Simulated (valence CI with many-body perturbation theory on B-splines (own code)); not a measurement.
**Energy levels of Th⁵⁶⁺**

Computed by relativistic CI+MBPT: six valence electrons over a frozen Dirac-Fock core [Ar] 3d10, radial functions for each j: 9 s, 9 p, 8 d, 6 f, 3 g, 1 h, with the one-electron correlation potential Σ1 (screened to all orders), the two-electron term Σ2, the three-electron term Σ3, Breit, model QED; selected single and double excitations, second order for the rest, scaled by the run's own slope (own B-spline code, finite nucleus).

The last digits are not significant, and no measured levels were compared; by estimate large intervals hold to a few tenths of a per cent, small ones and those within an open d or f shell to about a per cent. Among the levels kept, up to 620 cm⁻¹ of a level comes from second order outside the variational space, and about a tenth of that is noise between levels of different J, which matters for small intervals.

Levels 1 to 45 of 46, with energies above the lowest level, (4s^2 4p1/2^2 4p3/2^2) J=2. "Leading %" is the weight of the configuration and term that name the level; weights of strongly mixed levels are sums over their largest components and can fall short, and the name can then belong to a minority configuration. In the jj column 3d3/2^4 stands for four electrons in 3d with j = 3/2. Lifetimes count E1, E2, E3, M1 and M2 decay at the calculated energies, and are blank where another channel may lead or the interval is too uncertain; long ones can be off by a factor of two.

| No. | Configuration | Term | J | E (eV) | Leading % | Leading jj | Second component | Lifetime |
| --- | --- | --- | --- | --- | --- | --- | --- | --- |
| 1 | 4s²4p⁴ | ³P | 2 | 0.00 | 68 | 4s^2 4p1/2^2 4p3/2^2 (99 %) | 32 % 4s²4p⁴ ¹D |  |
| 2 | 4s²4p⁴ | ¹S | 0 | 11.82 | 64 | 4s^2 4p1/2^2 4p3/2^2 (99 %) | 35 % 4s²4p⁴ ³P | 116 ms |
| 3 | 4s²4p³4d | ³D° | 2 | 212.04 | 32 | 4s^2 4p1/2^2 4p3/2 4d3/2 (99 %) | 20 % 4s²4p³4d ³F° | 39.2 ps |
| 4 | 4s²4p³4d | ³P° | 0 | 216.03 | 63 | 4s^2 4p1/2^2 4p3/2 4d3/2 (99 %) | 25 % 4s²4p³4d ⁵D° | 488 ms |
| 5 | 4s²4p³4d | ³D° | 1 | 217.00 | 33 | 4s^2 4p1/2^2 4p3/2 4d3/2 (99 %) | 28 % 4s²4p³4d ³P° | 16.7 ps |
| 6 | 4s²4p³4d | ³F° | 3 | 217.49 | 28 | 4s^2 4p1/2^2 4p3/2 4d3/2 (98 %) | 21 % 4s²4p³4d ³G° | 203 ps |
| 7 | 4s²4p⁴ | ³P | 1 | 268.94 | 99 | 4s^2 4p1/2 4p3/2^3 (99 %) |  | 4.66 ns |
| 8 | 4s²4p³4d | ³F° | 4 | 270.17 | 51 | 4s^2 4p1/2^2 4p3/2 4d5/2 (99 %) | 25 % 4s²4p³4d ⁵D° | 1.09 μs |
| 9 | 4s²4p⁴ | ¹D | 2 | 274.63 | 67 | 4s^2 4p1/2 4p3/2^3 (99 %) | 32 % 4s²4p⁴ ³P | 8.20 ns |
| 10 | 4s²4p³4d | ³D° | 2 | 275.46 | 33 | 4s^2 4p1/2^2 4p3/2 4d5/2 (98 %) | 22 % 4s²4p³4d ³P° | 2.75 ps |
| 11 | 4s²4p³4d | ³D° | 3 | 289.06 | 43 | 4s^2 4p1/2^2 4p3/2 4d5/2 (97 %) | 17 % 4s²4p³4d ¹F° | 841 fs |
| 12 | 4s²4p³4d | ³D° | 1 | 294.35 | 34 | 4s^2 4p1/2^2 4p3/2 4d5/2 (98 %) | 29 % 4s²4p³4d ³P° | 1.35 ps |
| 13 | 4s4p⁵ | ³P° | 2 | 417.10 | 92 | 4s 4p1/2^2 4p3/2^3 (92 %) |  | 646 fs |
| 14 | 4s²4p²4d² | ³F | 2 | 428.27 | 40 | 4s^2 4p1/2^2 4d3/2^2 (99 %) | 22 % 4s²4p²4d² ⁵G | 13.4 ps |
| 15 | 4s4p⁵ | ¹P° | 1 | 433.70 | 53 | 4s 4p1/2^2 4p3/2^3 (86 %) | 34 % 4s4p⁵ ³P° | 348 fs |
| 16 | 4s²4p²4d² | ³P | 0 | 440.57 | 58 | 4s^2 4p1/2^2 4d3/2^2 (98 %) | 26 % 4s²4p²4d² ⁵D | 10.3 ps |
| 17 | 4s²4p³4d | ³F° | 2 | 474.91 | 44 | 4s^2 4p1/2 4p3/2^2 4d3/2 (98 %) | 29 % 4s²4p³4d ⁵D° | 58.8 ps |
| 18 | 4s²4p³4d | ³D° | 1 | 475.04 | 44 | 4s^2 4p1/2 4p3/2^2 4d3/2 (97 %) | 42 % 4s²4p³4d ⁵D° | 3.74 ps |
| 19 | 4s²4p³4d | ⁵D° | 0 | 475.88 | 54 | 4s^2 4p1/2 4p3/2^2 4d3/2 (98 %) | 24 % 4s²4p³4d ¹S° | 20.9 ps |
| 20 | 4s²4p³4d | ³G° | 3 | 480.09 | 34 | 4s^2 4p1/2 4p3/2^2 4d3/2 (98 %) | 28 % 4s²4p³4d ³F° | 12.9 ps |
| 21 | 4s²4p³4d | ³G° | 4 | 485.05 | 50 | 4s^2 4p1/2 4p3/2^2 4d3/2 (99 %) | 37 % 4s²4p³4d ¹G° | 23.1 ns |
| 22 | 4s²4p²4d² | ³F | 3 | 490.14 | 31 | 4s^2 4p1/2^2 4d3/2 4d5/2 (93 %) | 20 % 4s²4p²4d² ⁵G | 2.24 ps |
| 23 | 4s²4p³4d | ³F° | 2 | 492.68 | 67 | 4s^2 4p1/2 4p3/2^2 4d3/2 (98 %) | 22 % 4s²4p³4d ¹D° | 3.22 ps |
| 24 | 4s²4p²4d² | ¹G | 4 | 493.79 | 20 | 4s^2 4p1/2^2 4d3/2 4d5/2 (82 %) | 18 % 4s²4p²4d² ³H | 4.00 ps |
| 25 | 4s²4p²4d² | ³P | 2 | 495.55 | 21 | 4s^2 4p1/2^2 4d3/2 4d5/2 (94 %) | 9 % 4s²4p²4d² ¹D | 1.77 ps |
| 26 | 4s²4p²4d² | ³P | 1 | 498.91 | 37 | 4s^2 4p1/2^2 4d3/2 4d5/2 (98 %) | 32 % 4s²4p²4d² ⁵D | 1.47 ps |
| 27 | 4s²4p³4d | ³D° | 3 | 503.74 | 39 | 4s^2 4p1/2 4p3/2^2 4d3/2 (97 %) | 24 % 4s²4p³4d ¹F° | 176 fs |
| 28 | 4s²4p³4d | ³P° | 2 | 505.66 | 34 | 4s^2 4p1/2 4p3/2^2 4d3/2 (94 %) | 29 % 4s²4p³4d ³D° | 152 fs |
| 29 | 4s²4p³4d | ³P° | 1 | 507.66 | 36 | 4s^2 4p1/2 4p3/2^2 4d3/2 (91 %) | 36 % 4s²4p³4d ³S° | 129 fs |
| 30 | 4s²4p³4f | ³F | 3 | 515.38 | 30 | 4s^2 4p1/2^2 4p3/2 4f5/2 (92 %) | 19 % 4s²4p³4f ³G | 1.51 ps |
| 31 | 4s²4p³4d | ³D° | 1 | 517.01 | 45 | 4s^2 4p1/2 4p3/2^2 4d3/2 (94 %) | 35 % 4s²4p³4d ¹P° | 151 fs |
| 32 | 4s²4p³4f | ³F | 2 | 520.01 | 36 | 4s^2 4p1/2^2 4p3/2 4f5/2 (94 %) | 21 % 4s²4p³4f ⁵F | 1.68 ps |
| 33 | 4s²4p³4f | ³D | 1 | 522.45 | 57 | 4s^2 4p1/2^2 4p3/2 4f5/2 (98 %) | 25 % 4s²4p³4f ⁵F | 1.88 ps |
| 34 | 4s²4p³4f | ³G | 4 | 525.14 | 25 | 4s^2 4p1/2^2 4p3/2 4f5/2 (64 %) | 19 % 4s²4p³4f ⁵F | 1.11 ps |
| 35 | 4s²4p³4d | ³D° | 3 | 531.01 | 53 | 4s^2 4p1/2 4p3/2^2 4d5/2 (99 %) | 25 % 4s²4p³4d ⁵D° | 42.4 ps |
| 36 | 4s²4p³4d | ⁵D° | 4 | 531.22 | 53 | 4s^2 4p1/2 4p3/2^2 4d5/2 (99 %) | 21 % 4s²4p³4d ³G° | 5.95 ns |
| 37 | 4s²4p³4f | ³D | 3 | 536.53 | 32 | 4s^2 4p1/2^2 4p3/2 4f7/2 (97 %) | 24 % 4s²4p³4f ³F | 2.77 ps |
| 38 | 4s²4p³4f | ³G | 5 | 536.57 | 50 | 4s^2 4p1/2^2 4p3/2 4f7/2 (99 %) | 25 % 4s²4p³4f ⁵F | 2.42 ps |
| 39 | 4s²4p³4f | ³F | 4 | 536.82 | 28 | 4s^2 4p1/2^2 4p3/2 4f7/2 (56 %) | 18 % 4s²4p³4f ¹G | 2.04 ps |
| 40 | 4s²4p³4d | ³F° | 4 | 538.91 | 70 | 4s^2 4p1/2 4p3/2^2 4d5/2 (99 %) | 27 % 4s²4p³4d ¹G° | 19.4 ns |
| 41 | 4s²4p³4d | ³G° | 5 | 540.97 | 99 | 4s^2 4p1/2 4p3/2^2 4d5/2 (99 %) |  | 20.5 ns |
| 42 | 4s²4p³4d | ³D° | 1 | 541.63 | 44 | 4s^2 4p1/2 4p3/2^2 4d5/2 (96 %) | 27 % 4s²4p³4d ¹P° | 3.53 ps |
| 43 | 4s²4p³4d | ¹S° | 0 | 542.51 | 53 | 4s^2 4p1/2 4p3/2^2 4d5/2 (97 %) | 45 % 4s²4p³4d ³P° | 4.27 ps |
| 44 | 4s²4p³4f | ¹D | 2 | 545.36 | 23 | 4s^2 4p1/2^2 4p3/2 4f7/2 (84 %) | 18 % 4s²4p³4f ³F | 2.38 ps |
| 45 | 4s²4p⁴ | ³P | 0 | 548.16 | 64 | 4s^2 4p3/2^4 (98 %) | 34 % 4s²4p⁴ ¹S | 1.18 ns |

The ionisation energy to 4s²4p³ ²P°3/2 of the next ion comes out as 3524.5 eV (NIST: 3522 ± 5 eV (theoretical)). All 46 levels together are meant to be complete up to 552.48 eV.

Run time: the run behind this took 15 min (wall time) on one thread of Intel Xeon at 2.3 GHz. The host was shared, so the time is rough.
